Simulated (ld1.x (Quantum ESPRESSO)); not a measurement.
**Building the RRKJ potential for Es (LDA (PZ), fully relativistic).**

ld1.x (Quantum ESPRESSO) 7.5 was run on this input:

```
&input
   title='Es', zed=99., rel=2, dft='PZ', iswitch=3,
   config='[Rn] 5f11 6d0 7s1 7p1', rel_dist='average',
   nld=7, rlderiv=2.85, eminld=-4.0, emaxld=5.0, deld=0.02
 /
 &inputp
   pseudotype=2, tm=.false., rho0=0.001, lloc=0,
   nlcc=.true., new_core_ps=.true., rcore=0.85,
   file_pseudopw='Es.UPF', file_wfcaegen='ae.wfc', file_wfcncgen='nc.wfc', file_beta='beta', file_chi='chi'
 /
4
6P  2  1   6.00   0.00  2.50  2.50  0.0
6D  3  2   0.00   0.00  2.50  2.50  0.0
5F  4  3  11.00   0.00  1.50  1.50  0.0
7S  1  0   1.00   0.00  2.60  2.60  0.0
 &test
   configts(1)='5f11 6p6 6d0 7s1 7p1'
 /
```

Command:

```bash
ld1.x < Es.in > Es.out
```

The program printed (shortened: banner, matrices, multipoles, cross overlaps and the repeated all-electron block are left out):

```
Program LD1 v.7.5
 classical turning point too close to mesh           7           1           1
 classical turning point too close to mesh           7           1          -2
     --------------------------- All-electron run ----------------------------

     Es
     dirac relativistic calculation

     atomic number is 99.00
     dft =PZ   lsd =0 sic =0 latt =0  beta=0.20 tr2=1.0E-14
     Exchange-correlation= PZ
                           (   1   1   0   0   0   0   0)
     mesh =1297 r(mesh) =  99.97100 a.u. xmin = -7.00 dx = 0.01250
     1 Ry =  13.60569312 eV, c = 137.03599908

     n l j   nl                  e(Ry)          e(Ha)          e(eV)
     Spin orbit split results
     1 0 0.5 1S 1( 2.00)    -10206.9993     -5103.4997   -138873.3007
     2 0 0.5 2S 1( 2.00)     -1961.4764      -980.7382    -26687.2454
     2 1 0.5 2P 1( 2.00)     -1895.1442      -947.5721    -25784.7511
     2 1 1.5 2P 1( 4.00)     -1487.0863      -743.5432    -20232.8401
     3 0 0.5 3S 1( 2.00)      -506.3956      -253.1978     -6889.8628
     3 1 0.5 3P 1( 2.00)      -476.3733      -238.1867     -6481.3894
     3 1 1.5 3P 1( 4.00)      -380.5408      -190.2704     -5177.5215
     4 0 0.5 4S 1( 2.00)      -134.3138       -67.1569     -1827.4326
     4 1 0.5 4P 1( 2.00)      -120.5391       -60.2696     -1640.0181
     4 1 1.5 4P 1( 4.00)       -94.6238       -47.3119     -1287.4217
     3 2 1.5 3D 1( 4.00)      -334.6446      -167.3223     -4553.0711
     3 2 2.5 3D 1( 6.00)      -316.1091      -158.0546     -4300.8837
     5 0 0.5 5S 1( 2.00)       -30.8252       -15.4126      -419.3981
     5 1 0.5 5P 1( 2.00)       -25.1869       -12.5935      -342.6856
     5 1 1.5 5P 1( 4.00)       -18.4932        -9.2466      -251.6125
     4 2 1.5 4D 1( 4.00)       -73.2286       -36.6143      -996.3265
     4 2 2.5 4D 1( 6.00)       -68.6102       -34.3051      -933.4900
     6 0 0.5 6S 1( 2.00)        -4.4041        -2.2021       -59.9210
     5 2 1.5 5D 1( 4.00)       -10.3414        -5.1707      -140.7014
     5 2 2.5 5D 1( 6.00)        -9.3516        -4.6758      -127.2351
     4 3 2.5 4F 1( 6.00)       -40.3888       -20.1944      -549.5172
     4 3 3.5 4F 1( 8.00)       -39.1140       -19.5570      -532.1732
     6 1 0.5 6P 1( 2.00)        -2.7449        -1.3725       -37.3463
     6 1 1.5 6P 1( 4.00)        -1.7260        -0.8630       -23.4838
     5 3 2.5 5F 1( 4.71)        -0.5410        -0.2705        -7.3601
     5 3 3.5 5F 1( 6.29)        -0.4095        -0.2048        -5.5716
     6 2 1.5 6D 1( 0.00)        -0.1778        -0.0889        -2.4189
     6 2 2.5 6D 1( 0.00)        -0.1404        -0.0702        -1.9108
     7 0 0.5 7S 1( 1.00)        -0.3942        -0.1971        -5.3633
     7 1 0.5 7P 1( 0.33)        -0.1686        -0.0843        -2.2945
     7 1 1.5 7P 1( 0.67)        -0.1143        -0.0572        -1.5557
     Averaged results
     1 0     1S 1( 2.00)    -10206.9993     -5103.4997   -138873.3007
     2 0     2S 1( 2.00)     -1961.4764      -980.7382    -26687.2454
     2 1     2P 1( 6.00)     -1623.1056      -811.5528    -22083.4771
     3 0     3S 1( 2.00)      -506.3956      -253.1978     -6889.8628
     3 1     3P 1( 6.00)      -412.4850      -206.2425     -5612.1441
     4 0     4S 1( 2.00)      -134.3138       -67.1569     -1827.4326
     4 1     4P 1( 6.00)      -103.2622       -51.6311     -1404.9538
     3 2     3D 1(10.00)      -323.5233      -161.7616     -4401.7587
     5 0     5S 1( 2.00)       -30.8252       -15.4126      -419.3981
     5 1     5P 1( 6.00)       -20.7244       -10.3622      -281.9702
     4 2     4D 1(10.00)       -70.4576       -35.2288      -958.6246
     6 0     6S 1( 2.00)        -4.4041        -2.2021       -59.9210
     5 2     5D 1(10.00)        -9.7475        -4.8738      -132.6216
     4 3     4F 1(14.00)       -39.6603       -19.8302      -539.6063
     6 1     6P 1( 6.00)        -2.0657        -1.0328       -28.1047
     5 3     5F 1(11.00)        -0.4658        -0.2329        -6.3381
     6 2     6D 1( 0.00)        -0.1554        -0.0777        -2.1141
     7 0     7S 1( 1.00)        -0.3942        -0.1971        -5.3633
     7 1     7P 1( 1.00)        -0.1324        -0.0662        -1.8020

     final scf error:  6.3E-15 reached in  33 iterations

     Etot =  -67980.615699 Ry,  -33990.307850 Ha, -924923.395519 eV

     Ekin =   87459.408048 Ry,   43729.704024 Ha, 1189945.866621 eV
     Encl = -179446.740253 Ry,  -89723.370127 Ha,-2441497.279805 eV
     Eh   =   25074.331946 Ry,   12537.165973 Ha,  341153.665720 eV
     Exc  =   -1067.615440 Ry,    -533.807720 Ha,  -14525.648056 eV

     normalization and overlap integrals

     s(1S/1S) =  1.000000  <r> =   0.0122  <r2> =    0.0002  r(max) =   0.0070
     s(2S/2S) =  1.000000  <r> =   0.0502  <r2> =    0.0031  r(max) =   0.0431
     s(2P/2P) =  1.000000  <r> =   0.0402  <r2> =    0.0021  r(max) =   0.0307
     s(2P/2P) =  1.000000  <r> =   0.0515  <r2> =    0.0032  r(max) =   0.0400
     s(3S/3S) =  1.000000  <r> =   0.1314  <r2> =    0.0199  r(max) =   0.1231
     s(3P/3P) =  1.000000  <r> =   0.1229  <r2> =    0.0178  r(max) =   0.1127
     s(3P/3P) =  1.000000  <r> =   0.1430  <r2> =    0.0238  r(max) =   0.1326
     s(4S/4S) =  1.000000  <r> =   0.2837  <r2> =    0.0911  r(max) =   0.2705
     s(4P/4P) =  1.000000  <r> =   0.2809  <r2> =    0.0900  r(max) =   0.2671
     s(4P/4P) =  1.000000  <r> =   0.3196  <r2> =    0.1160  r(max) =   0.3027
     s(3D/3D) =  1.000000  <r> =   0.1228  <r2> =    0.0177  r(max) =   0.1020
     s(3D/3D) =  1.000000  <r> =   0.1285  <r2> =    0.0193  r(max) =   0.1059
     s(5S/5S) =  1.000000  <r> =   0.5775  <r2> =    0.3733  r(max) =   0.5515
     s(5P/5P) =  1.000000  <r> =   0.5957  <r2> =    0.3989  r(max) =   0.5655
     s(5P/5P) =  1.000000  <r> =   0.6774  <r2> =    0.5155  r(max) =   0.6407
     s(4D/4D) =  1.000000  <r> =   0.3134  <r2> =    0.1132  r(max) =   0.2915
     s(4D/4D) =  1.000000  <r> =   0.3245  <r2> =    0.1211  r(max) =   0.3027
     s(6S/6S) =  1.000000  <r> =   1.2781  <r2> =    1.8282  r(max) =   1.1675
     s(5D/5D) =  1.000000  <r> =   0.7426  <r2> =    0.6267  r(max) =   0.6821
     s(5D/5D) =  1.000000  <r> =   0.7708  <r2> =    0.6753  r(max) =   0.6993
     s(4F/4F) =  1.000000  <r> =   0.3077  <r2> =    0.1101  r(max) =   0.2509
     s(4F/4F) =  1.000000  <r> =   0.3130  <r2> =    0.1138  r(max) =   0.2573
     s(6P/6P) =  1.000000  <r> =   1.4292  <r2> =    2.3045  r(max) =   1.2584
     s(6P/6P) =  1.000000  <r> =   1.7161  <r2> =    3.3356  r(max) =   1.4805
     s(5F/5F) =  1.000000  <r> =   1.1373  <r2> =    1.6184  r(max) =   0.8436
     s(5F/5F) =  1.000000  <r> =   1.1873  <r2> =    1.7886  r(max) =   0.8542
     s(6D/6D) =  1.000000  <r> =   3.2176  <r2> =   12.8317  r(max) =   2.2086
     s(6D/6D) =  1.000000  <r> =   3.5750  <r2> =   15.9458  r(max) =   2.3807
     s(7S/7S) =  1.000000  <r> =   3.7149  <r2> =   15.6812  r(max) =   3.1342
     s(7P/7P) =  1.000000  <r> =   5.0267  <r2> =   29.0893  r(max) =   4.0750
     s(7P/7P) =  1.000000  <r> =   6.1067  <r2> =   42.7212  r(max) =   5.0399

     ------------------------ End of All-electron run ------------------------

     --------------------- Generating NC pseudopotential ---------------------

      Generating local pot.: lloc=0, matching radius rcloc =   2.6000

      Computing core charge for nlcc:

       r > 0.85 : true rho core
      Core charge pseudized with two Bessel functions
      Integrated core pseudo-charge :  32.89

     Fully relativistic calculation: |psi|^2

     Wfc 6P LC norm =  0.99969048 SC norm =  0.00030941 missing  0.00000010

     Wfc 6P LC norm =  0.99978802 SC norm =  0.00021092 missing  0.00000107

     Wfc 6D LC norm =  0.99994022 SC norm =  0.00005948 missing  0.00000030

     Wfc 6D LC norm =  0.99995209 SC norm =  0.00004183 missing  0.00000608

     Wfc 5F LC norm =  0.99950956 SC norm =  0.00049044 missing  0.00000000

     Wfc 5F LC norm =  0.99953914 SC norm =  0.00046017 missing  0.00000069

      Wfc   6P  rcut= 2.472  Estimated cut-off energy=       30.56 Ry
      This function has    0 nodes for 0 < r <    2.472

      Wfc   6P  rcut= 2.472  Estimated cut-off energy=       29.96 Ry
      This function has    0 nodes for 0 < r <    2.472

      Wfc   6D  rcut= 2.472  Estimated cut-off energy=       37.75 Ry
      This function has    0 nodes for 0 < r <    2.472

      Wfc   6D  rcut= 2.472  Estimated cut-off energy=       37.62 Ry
      This function has    0 nodes for 0 < r <    2.472

      Wfc   5F  rcut= 1.499  Estimated cut-off energy=      132.39 Ry
      This function has    0 nodes for 0 < r <    1.499

      Wfc   5F  rcut= 1.499  Estimated cut-off energy=      132.20 Ry
      This function has    0 nodes for 0 < r <    1.499

     ------------------- End of pseudopotential generation -------------------

 classical turning point too close to mesh           7           1           1
 classical turning point too close to mesh           7           1          -2
     Computing logarithmic derivative in   2.85379
     Computing logarithmic derivative in   2.85379
     Computing the partial wave expansion
       no projector for channel:   0
     R is outside the sphere for l=    1 j= 0.50
     R is outside the sphere for l=    1 j= 1.50
     R is outside the sphere for l=    2 j= 1.50
     R is outside the sphere for l=    2 j= 2.50
     R is outside the sphere for l=    3 j= 2.50
     R is outside the sphere for l=    3 j= 3.50

     ---------------------- Testing the pseudopotential ----------------------

     Es
     dirac relativistic calculation

     atomic number is 99.00   valence charge is 19.00
     dft =PZ   lsd =0 sic =0 latt =0  beta=0.20 tr2=1.0E-14
     mesh =1297 r(mesh) =  99.97100 xmin = -7.00 dx = 0.01250

     n l  j  nl             e AE (Ry)       e PS (Ry)    De AE-PS (Ry)
     4 3 2.5 5F   1( 4.71)       -0.54096       -0.54096       -0.00000
     4 3 3.5 5F   1( 6.29)       -0.40951       -0.40951        0.00000
     2 1 0.5 6P   1( 2.00)       -2.74490       -2.74490       -0.00000
     2 1 1.5 6P   1( 4.00)       -1.72603       -1.72603        0.00000
     3 2 1.5 6D   1( 0.00)       -0.17778       -0.17778       -0.00000
     3 2 2.5 6D   1( 0.00)       -0.14044       -0.14045        0.00000
     1 0 0.5 7S   1( 1.00)       -0.39419       -0.39419       -0.00000
     3 1 0.5 7P   1( 0.33)       -0.16864       -0.13716       -0.03148  !
     3 1 1.5 7P   1( 0.67)       -0.11434       -0.10593       -0.00841  !

     eps = 7.0E-16  iter = 16

     Etot =  -67980.615699 Ry,  -33990.307850 Ha, -924923.395519 eV
     Etotps =  -333.828025 Ry,    -166.914012 Ha,   -4541.961659 eV

     Ekin =     185.117870 Ry,      92.558935 Ha,    2518.656925 eV
     Encl =    -384.381611 Ry,    -192.190806 Ha,   -5229.778248 eV
     Ehrt =     213.695709 Ry,     106.847854 Ha,    2907.478233 eV
     Ecxc =    -141.740875 Ry,     -70.870438 Ha,   -1928.482853 eV
     (Ecc =    -106.035942 Ry,     -53.017971 Ha,   -1442.692480 eV)
     Epseu=    -206.519116 Ry,    -103.259558 Ha,   -2809.835716 eV

     ---------------------- End of pseudopotential test ----------------------
```

The potential misses its own reference levels by up to 0.4 eV. ld1.x takes every shell without a wave as core, so the model core holds the 7p electrons as well and exchange and correlation see them twice. This cancels in the reference configuration, but the file is broken for other ones, and its errors say nothing about a proper core correction.

Generation and configuration tests took about 4.5 s on one core of a shared server CPU.

Transferability test of the new file with ld1.x, input:

```
&input
   title='Es', zed=99., rel=2, dft='PZ', iswitch=2,
   config='[Rn] 5f11 6d0 7s1 7p1', rel_dist='average'
 /
 &test
   file_pseudo='Es.UPF', nconf=8,
   configts(1)='5f11 6p6 6d0 7s1 7p1',
   configts(2)='5f11 6p6 6d0 7s2 7p0',
   configts(3)='5f11 6p6 6d0 7s1 7p0',
   configts(4)='5f11 6p6 6d0 7s0 7p0',
   configts(5)='5f11 6p6 6d0 7s0 7p2',
   configts(6)='5f10 6p6 6d0 7s0 7p0',
   configts(7)='5f11 6p5 6d0 7s2 7p0',
   configts(8)='5f11 6p6 6d0 7s1.5 7p0'
 /
```

```bash
ld1.x < Es.test.in > Es.test.out
```

Pseudopotential blocks of its output, shortened (energy terms left out; the distinct warnings before each block abridged to one line each):

```
     Warning: n=4, l=3 expected 0 nodes, found 1
     ---------------------- Testing the pseudopotential ----------------------

     n l  j  nl             e AE (Ry)       e PS (Ry)    De AE-PS (Ry)
     4 3 2.5 5F   1( 4.71)       -0.54096       -0.54096       -0.00000
     4 3 3.5 5F   1( 6.29)       -0.40951       -0.40951        0.00000
     2 1 0.5 6P   1( 2.00)       -2.74490       -2.74490       -0.00000
     2 1 1.5 6P   1( 4.00)       -1.72603       -1.72603        0.00000
     3 2 1.5 6D   1( 0.00)       -0.17778       -0.17778       -0.00000
     3 2 2.5 6D   1( 0.00)       -0.14044       -0.14045        0.00000
     1 0 0.5 7S   1( 1.00)       -0.39419       -0.39419       -0.00000
     3 1 0.5 7P   1( 0.33)       -0.16864       -0.13716       -0.03148  !
     3 1 1.5 7P   1( 0.67)       -0.11434       -0.10593       -0.00841  !

     eps = 5.2E-15  iter = 15

     Etot =  -67980.615699 Ry,  -33990.307850 Ha, -924923.395519 eV
     Etotps =  -333.828025 Ry,    -166.914013 Ha,   -4541.961669 eV

     ---------------------- End of pseudopotential test ----------------------

          ---------------------- Testing the pseudopotential ----------------------

     n l  j  nl             e AE (Ry)       e PS (Ry)    De AE-PS (Ry)
     4 3 2.5 5F   1( 4.71)       -0.40922       -0.39794       -0.01128  !
     4 3 3.5 5F   1( 6.29)       -0.27804       -0.26658       -0.01146  !
     2 1 0.5 6P   1( 2.00)       -2.61072       -2.59798       -0.01274  !
     2 1 1.5 6P   1( 4.00)       -1.59389       -1.58002       -0.01387  !
     3 2 1.5 6D   1( 0.00)       -0.08119       -0.07224       -0.00895  !
     3 2 2.5 6D   1( 0.00)       -0.05099       -0.04473       -0.00625  !
     1 0 0.5 7S   1( 2.00)       -0.31145       -0.30225       -0.00920  !
     3 1 0.5 7P   1( 0.00)       -0.10342       -0.08067       -0.02275  !
     3 1 1.5 7P   1( 0.00)       -0.05729       -0.05777        0.00047

     eps = 6.2E-15  iter = 21

     Etot =  -67980.864963 Ry,  -33990.432482 Ha, -924926.786925 eV
     Etotps =  -334.085593 Ry,    -167.042796 Ha,   -4545.466050 eV
     dEtot_ae =      -0.249264 Ry
     dEtot_ps =      -0.257567 Ry,   Delta E=       0.008304 Ry

     ---------------------- End of pseudopotential test ----------------------

          ---------------------- Testing the pseudopotential ----------------------

     n l  j  nl             e AE (Ry)       e PS (Ry)    De AE-PS (Ry)
     4 3 2.5 5F   1( 4.71)       -0.90759       -0.88968       -0.01791  !
     4 3 3.5 5F   1( 6.29)       -0.77600       -0.75813       -0.01787  !
     2 1 0.5 6P   1( 2.00)       -3.11252       -3.09404       -0.01848  !
     2 1 1.5 6P   1( 4.00)       -2.09317       -2.07499       -0.01817  !
     3 2 1.5 6D   1( 0.00)       -0.51847       -0.50866       -0.00981  !
     3 2 2.5 6D   1( 0.00)       -0.47321       -0.46559       -0.00762  !
     1 0 0.5 7S   1( 1.00)       -0.71972       -0.71562       -0.00410
     3 1 0.5 7P   1( 0.00)       -0.45403       -0.41674       -0.03729  !
     3 1 1.5 7P   1( 0.00)       -0.36739       -0.37031        0.00292

     eps = 6.3E-15  iter = 14

     Etot =  -67980.353643 Ry,  -33990.176822 Ha, -924919.830066 eV
     Etotps =  -333.581324 Ry,    -166.790662 Ha,   -4538.605128 eV
     dEtot_ae =       0.262056 Ry
     dEtot_ps =       0.246701 Ry,   Delta E=       0.015355 Ry

     ---------------------- End of pseudopotential test ----------------------

          Warning: n=2, l=1 expected 0 nodes, found 1
     ---------------------- Testing the pseudopotential ----------------------

     n l  j  nl             e AE (Ry)       e PS (Ry)    De AE-PS (Ry)
     4 3 2.5 5F   1( 4.71)       -1.47735       -1.45294       -0.02441  !
     4 3 3.5 5F   1( 6.29)       -1.34510       -1.32103       -0.02408  !
     2 1 0.5 6P   1( 2.00)       -3.68642       -3.66240       -0.02401  !
     2 1 1.5 6P   1( 4.00)       -2.66118       -2.63952       -0.02166  !
     3 2 1.5 6D   1( 0.00)       -1.01584       -1.01245       -0.00339
     3 2 2.5 6D   1( 0.00)       -0.95696       -0.95749        0.00053
     1 0 0.5 7S   1( 0.00)       -1.15502       -1.17224        0.01722  !
     3 1 0.5 7P   1( 0.00)       -0.82817       -0.79908       -0.02909  !
     3 1 1.5 7P   1( 0.00)       -0.69679       -0.73260        0.03581  !

     eps = 4.4E-15  iter = 13

     Etot =  -67979.415371 Ry,  -33989.707686 Ha, -924907.064221 eV
     Etotps =  -332.639924 Ry,    -166.319962 Ha,   -4525.796732 eV
     dEtot_ae =       1.200328 Ry
     dEtot_ps =       1.188101 Ry,   Delta E=       0.012227 Ry

     ---------------------- End of pseudopotential test ----------------------

          ---------------------- Testing the pseudopotential ----------------------

     n l  j  nl             e AE (Ry)       e PS (Ry)    De AE-PS (Ry)
     4 3 2.5 5F   1( 4.71)       -0.65728       -0.67281        0.01553  !
     4 3 3.5 5F   1( 6.29)       -0.52554       -0.54124        0.01570  !
     2 1 0.5 6P   1( 2.00)       -2.86347       -2.88079        0.01733  !
     2 1 1.5 6P   1( 4.00)       -1.84191       -1.86002        0.01812  !
     3 2 1.5 6D   1( 0.00)       -0.26171       -0.27554        0.01384  !
     3 2 2.5 6D   1( 0.00)       -0.21821       -0.23082        0.01261  !
     1 0 0.5 7S   1( 0.00)       -0.46149       -0.47217        0.01068  !
     3 1 0.5 7P   1( 0.67)       -0.21868       -0.18322       -0.03546  !
     3 1 1.5 7P   1( 1.33)       -0.15412       -0.14423       -0.00989  !

     eps = 7.3E-15  iter = 17

     Etot =  -67980.341659 Ry,  -33990.170830 Ha, -924919.667011 eV
     Etotps =  -333.531290 Ry,    -166.765645 Ha,   -4537.924376 eV
     dEtot_ae =       0.274040 Ry
     dEtot_ps =       0.296736 Ry,   Delta E=      -0.022695 Ry

     ---------------------- End of pseudopotential test ----------------------

          ---------------------- Testing the pseudopotential ----------------------

     n l  j  nl             e AE (Ry)       e PS (Ry)    De AE-PS (Ry)
     4 3 2.5 5F   1( 4.29)       -2.56444       -2.60553        0.04109  !
     4 3 3.5 5F   1( 5.71)       -2.42375       -2.46246        0.03870  !
     2 1 0.5 6P   1( 2.00)       -4.70036       -4.73037        0.03001  !
     2 1 1.5 6P   1( 4.00)       -3.60752       -3.62069        0.01317  !
     3 2 1.5 6D   1( 0.00)       -1.79073       -1.78640       -0.00433
     3 2 2.5 6D   1( 0.00)       -1.70796       -1.70455       -0.00342
     1 0 0.5 7S   1( 0.00)       -1.78970       -1.81076        0.02107  !
     3 1 0.5 7P   1( 0.00)       -1.38715       -1.29825       -0.08890  !
     3 1 1.5 7P   1( 0.00)       -1.19676       -1.20626        0.00950  !

     eps = 2.7E-15  iter = 12

     Etot =  -67977.483320 Ry,  -33988.741660 Ha, -924880.777322 eV
     Etotps =  -330.701422 Ry,    -165.350711 Ha,   -4499.422060 eV
     dEtot_ae =       3.132380 Ry
     dEtot_ps =       3.126604 Ry,   Delta E=       0.005776 Ry

     ---------------------- End of pseudopotential test ----------------------

          ---------------------- Testing the pseudopotential ----------------------

     n l  j  nl             e AE (Ry)       e PS (Ry)    De AE-PS (Ry)
     4 3 2.5 5F   1( 4.71)       -1.21077       -1.22901        0.01824  !
     4 3 3.5 5F   1( 6.29)       -1.07617       -1.09251        0.01634  !
     2 1 0.5 6P   1( 1.67)       -3.40246       -3.40342        0.00096
     2 1 1.5 6P   1( 3.33)       -2.34954       -2.34240       -0.00714  !
     3 2 1.5 6D   1( 0.00)       -0.67316       -0.65706       -0.01609  !
     3 2 2.5 6D   1( 0.00)       -0.61446       -0.59883       -0.01562  !
     1 0 0.5 7S   1( 2.00)       -0.82082       -0.80704       -0.01377  !
     3 1 0.5 7P   1( 0.00)       -0.52429       -0.45798       -0.06631  !
     3 1 1.5 7P   1( 0.00)       -0.41977       -0.40392       -0.01585  !

     eps = 5.4E-15  iter = 19

     Etot =  -67978.557680 Ry,  -33989.278840 Ha, -924895.394741 eV
     Etotps =  -331.787289 Ry,    -165.893644 Ha,   -4514.196032 eV
     dEtot_ae =       2.058019 Ry
     dEtot_ps =       2.040737 Ry,   Delta E=       0.017283 Ry

     ---------------------- End of pseudopotential test ----------------------

          ---------------------- Testing the pseudopotential ----------------------

     n l  j  nl             e AE (Ry)       e PS (Ry)    De AE-PS (Ry)
     4 3 2.5 5F   1( 4.71)       -0.64787       -0.63350       -0.01437  !
     4 3 3.5 5F   1( 6.29)       -0.51652       -0.50207       -0.01445  !
     2 1 0.5 6P   1( 2.00)       -2.85101       -2.83557       -0.01544  !
     2 1 1.5 6P   1( 4.00)       -1.83327       -1.81734       -0.01594  !
     3 2 1.5 6D   1( 0.00)       -0.28956       -0.27974       -0.00982  !
     3 2 2.5 6D   1( 0.00)       -0.25106       -0.24334       -0.00772  !
     1 0 0.5 7S   1( 1.50)       -0.50919       -0.50195       -0.00724  !
     3 1 0.5 7P   1( 0.00)       -0.27141       -0.24062       -0.03079  !
     3 1 1.5 7P   1( 0.00)       -0.20465       -0.20545        0.00080

     eps = 9.6E-15  iter = 14

     Etot =  -67980.660429 Ry,  -33990.330215 Ha, -924924.004100 eV
     Etotps =  -333.885197 Ry,    -166.942599 Ha,   -4542.739535 eV
     dEtot_ae =      -0.044730 Ry
     dEtot_ps =      -0.057172 Ry,   Delta E=       0.012442 Ry

     ---------------------- End of pseudopotential test ----------------------
```
